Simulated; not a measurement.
Species: Ac2+. Configuration: [Rn] 7s1.

All-electron calculation, non-relativistic Kohn-Sham, r2SCAN, spin-polarised, spherical densities, point nucleus; open shells are filled with parallel spins first (spin-orbit coupling, left out, can overturn this in heavy ions); meta-GGA in the generalised Kohn-Sham scheme; relativity is left out, which matters for an element this heavy. Program: a radial shooting solver on a logarithmic mesh with Libxc functionals.

Energy parts (hartree):
part                       energy
total                 -23726.0994
kinetic                23721.1856
electron-nucleus      -56250.2959
Hartree                 9215.6181
exchange-correlation    -412.6073

Orbitals (lengths in bohr, moments of r in powers of bohr; <r^-3> diverges for s and p1/2; r(max) is where P^2 peaks):
orbital  occ.  eigenvalue (hartree)  <r^-3>      <r>   r(max)
1s up       1             -3449.312       -  0.01700  0.01128
1s down     1             -3449.312       -  0.01700  0.01128
2s up       1             -595.1898       -  0.07122  0.06109
2s down     1             -595.1896       -  0.07122  0.06109
2p up       3             -574.8727   25350  0.06010  0.04733
2p down     3             -574.8726   25350  0.06010  0.04733
3s up       1             -148.7428       -   0.1777   0.1654
3s down     1             -148.7427       -   0.1777   0.1654
3p up       3             -138.9122    5704   0.1688   0.1552
3p down     3             -138.9120    5704   0.1688   0.1552
3d up       5             -120.5799    1030   0.1466   0.1213
3d down     5             -120.5797    1030   0.1466   0.1213
4s up       1             -37.22309       -   0.3815   0.3624
4s down     1             -37.22267       -   0.3815   0.3624
4p up       3             -32.71956    1444   0.3819   0.3597
4p down     3             -32.71912    1444   0.3819   0.3597
4d up       5             -24.36435   237.5   0.3804   0.3483
4d down     5             -24.36389   237.5   0.3804   0.3483
4f up       7             -12.90109   59.18   0.3721   0.2994
4f down     7             -12.90062   59.19   0.3721   0.2994
5s up       1              -8.40569       -   0.8030   0.7576
5s down     1              -8.40471       -   0.8030   0.7576
5p up       3              -6.71422   321.7   0.8417   0.7842
5p down     3              -6.71315   321.7   0.8416   0.7842
5d up       5              -3.79811   43.17   0.9513   0.8537
5d down     5              -3.79644   43.19   0.9509   0.8536
6s up       1              -1.72968       -    1.791    1.645
6s down     1              -1.72686       -    1.794    1.647
6p up       3              -1.25730   53.23    2.000    1.802
6p down     3              -1.25420   53.26    1.992    1.804
7s up       1              -0.50232       -    4.099    3.827

The highest occupied level is 7s up at -13.669 eV. The electron density at the nucleus is 5.082e+05 e/bohr^3. The density falls to 0.001 e/bohr^3 at r = 4.75 bohr.

The calculation behind this needed 0.56 s on one thread (processor not recorded).
